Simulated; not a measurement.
**Cost against result**

Saddle point of CH$_{5}$GaS$_{2}$, singlet (CH₅GaS₂ ([CH3][Ga]([SH])[SH]) → CH₃GaS ([CH3][Ga][S]) + H₂S; bonds formed: S2–H4; bonds broken: Ga1–S2, S3–H4), PBE0-D4/def2-TZVP structure:

| atom | x (Å) | y (Å) | z (Å) |
| --- | --- | --- | --- |
| Ga1 | 0.4894 | -0.4293 | -0.2105 |
| S2 | -0.7609 | 1.2152 | -1.6857 |
| S3 | 1.1399 | -1.4127 | -1.9341 |
| H4 | 0.0226 | 0.0890 | -2.3166 |
| C5 | 0.2838 | -0.0473 | 1.6824 |
| H6 | -1.8931 | 0.4923 | -1.6609 |
| H7 | 0.5861 | 0.9821 | 1.8808 |
| H8 | -0.7633 | -0.1627 | 1.9680 |
| H9 | 0.8956 | -0.7266 | 2.2766 |

Barriers are electronic and count from the start structure reached by relaxing down the imaginary mode.

Program: an electronic-structure code. Basis: as named in each row. Cores are frozen in the correlated methods. Filled d shells of the heavier atoms are correlated. The def2 sets are not built for correlating such inner shells, so the correlated values are less sure here. B3LYP uses VWN-RPA correlation. Extrapolation: Hartree–Fock as exp(−7.88 √X), correlation as X^−2.97.

Times are rough, for one single point on 4 threads of a shared host (Intel Xeon).

The estimate by CCSD(T) at an estimated basis limit (MP2 extrapolated from triple and quadruple zeta, plus CCSD(T) − MP2 in triple zeta) is 1.618 eV.

```json
{"method": "HF", "basis": "STO-3G", "time (s)": "under 1", "barrier (eV)": "2.897", "method less estimate": "1.279"}
{"method": "SPW92", "basis": "def2-SVP", "time (s)": "1", "barrier (eV)": "1.114", "method less estimate": "-0.504"}
{"method": "PBE-D4", "basis": "def2-SVP", "time (s)": "2", "barrier (eV)": "1.236", "method less estimate": "-0.382"}
{"method": "B3LYP-D4", "basis": "6-31G", "time (s)": "2", "barrier (eV)": "1.465", "method less estimate": "-0.153"}
{"method": "SPW92", "basis": "def2-TZVPP", "time (s)": "2", "barrier (eV)": "1.177", "method less estimate": "-0.441"}
{"method": "PBE-D4", "basis": "STO-3G", "time (s)": "3", "barrier (eV)": "1.056", "method less estimate": "-0.561"}
{"method": "PBE0-D4", "basis": "def2-SVP", "time (s)": "3", "barrier (eV)": "1.453", "method less estimate": "-0.165"}
{"method": "PBE-D4", "basis": "def2-TZVPP", "time (s)": "4", "barrier (eV)": "1.293", "method less estimate": "-0.324"}
{"method": "BLYP-D4", "basis": "def2-TZVPP", "time (s)": "4", "barrier (eV)": "1.373", "method less estimate": "-0.245"}
{"method": "BHLYP-D4", "basis": "def2-TZVPP", "time (s)": "6", "barrier (eV)": "1.790", "method less estimate": "0.172"}
{"method": "B3LYP-D4", "basis": "def2-TZVPP", "time (s)": "6", "barrier (eV)": "1.544", "method less estimate": "-0.074"}
{"method": "PBE0-D4", "basis": "def2-TZVPP", "time (s)": "7", "barrier (eV)": "1.505", "method less estimate": "-0.112"}
{"method": "r2SCAN-D4", "basis": "def2-TZVPP", "time (s)": "8", "barrier (eV)": "1.455", "method less estimate": "-0.162"}
{"method": "wB97M-V", "basis": "def2-SVP", "time (s)": "8", "barrier (eV)": "1.611", "method less estimate": "-0.007"}
{"method": "CAM-B3LYP-D4", "basis": "def2-TZVPP", "time (s)": "8", "barrier (eV)": "1.688", "method less estimate": "0.070"}
{"method": "r2SCAN0-D4", "basis": "def2-TZVPP", "time (s)": "9", "barrier (eV)": "1.597", "method less estimate": "-0.021"}
{"method": "CCSD(T)", "basis": "def2-SVP", "time (s)": "9", "barrier (eV)": "1.689", "method less estimate": "0.071"}
{"method": "B2PLYP", "basis": "def2-TZVPP", "time (s)": "11", "barrier (eV)": "1.590", "method less estimate": "-0.028"}
{"method": "RPA on PBE", "basis": "def2-TZVPP", "time (s)": "11", "barrier (eV)": "1.631", "method less estimate": "0.014"}
{"method": "B97M-V", "basis": "def2-TZVPP", "time (s)": "12", "barrier (eV)": "1.547", "method less estimate": "-0.071"}
{"method": "PBE-QIDH", "basis": "def2-TZVPP", "time (s)": "12", "barrier (eV)": "1.637", "method less estimate": "0.020"}
{"method": "wB97X-V", "basis": "def2-TZVPP", "time (s)": "14", "barrier (eV)": "1.744", "method less estimate": "0.127"}
{"method": "wB97M-V", "basis": "def2-TZVPP", "time (s)": "15", "barrier (eV)": "1.671", "method less estimate": "0.053"}
{"method": "MP2", "basis": "def2-QZVPP", "time (s)": "45", "barrier (eV)": "1.568", "method less estimate": "-0.050"}
{"method": "CCSD(T)", "basis": "def2-TZVPP", "time (s)": "160", "barrier (eV)": "1.668", "method less estimate": "0.051"}
```

All methods are single points on the PBE0-D4 structures.

No T1 diagnostic of these runs exceeds 0.016.

Labels in which every atom is bracketed show which atoms are joined, not bond orders.
